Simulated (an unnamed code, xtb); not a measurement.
One start, two levels: C2H8OSi (intended: SMILES CC[SiH2]O), torsions set: C1-C2-Si3-O4 = -120 deg, H5-C1-C2-Si3 = 60 deg, C2-Si3-O4-H12 = 120 deg.

```xyz
12

C      0.5065     0.6206     1.3963
C      0.7916     0.3665    -0.0780
Si    -0.7494    -0.2203    -0.9690
O     -0.4742    -1.7754    -1.6416
H      0.1558    -0.3191     1.8726
H     -0.2852     1.3916     1.5101
H      1.4285     0.9586     1.9160
H      1.1463     1.3042    -0.5552
H      1.5815    -0.4076    -0.1771
H     -1.8681    -0.2894    -0.0173
H     -1.0814     0.7272    -2.0434
H     -1.1519    -2.3568    -1.2132
```
Charge 0, spin multiplicity 1.

With GFN2-xTB (xtb 6.7.1) the first stationary point (minimum) lies 7.77 kcal/mol below the start; the intended bonds are there; point group C1.

### Question
What does PBE0/def2-TZVP, restricted in the unnamed code give from the same start?

### Answer
The same connectivity: the first stationary point (minimum) lies 6.15 kcal/mol below the start; the intended bonds are there; point group C1.
Bond lengths (Å): C1–C2 1.527, C1–H5 1.092, C1–H6 1.093, C1–H7 1.093, C2–Si3 1.862, C2–H8 1.097, C2–H9 1.096, Si3–O4 1.653, Si3–H10 1.494, Si3–H11 1.492, O4–H12 0.957; angles (°): C2–C1–H5 111.2, C2–C1–H6 111.4, C2–C1–H7 111.5, H5–C1–H6 107.4, H5–C1–H7 107.7, H6–C1–H7 107.5, C1–C2–Si3 114.1, C1–C2–H8 110.7, C1–C2–H9 110.5, Si3–C2–H8 107.4, Si3–C2–H9 107.8, H8–C2–H9 105.9, C2–Si3–O4 107.0, C2–Si3–H10 110.8 (the first ones only).  Bonds are judged by distance (1.2 times the sum of covalent radii, 1.32 for bridging hydrogen, 1.5 where pieces are held stiffly; atoms across a flat four-ring of two O, N, S or halogen bridges, and doubly bridged s-block atoms, are not joined).
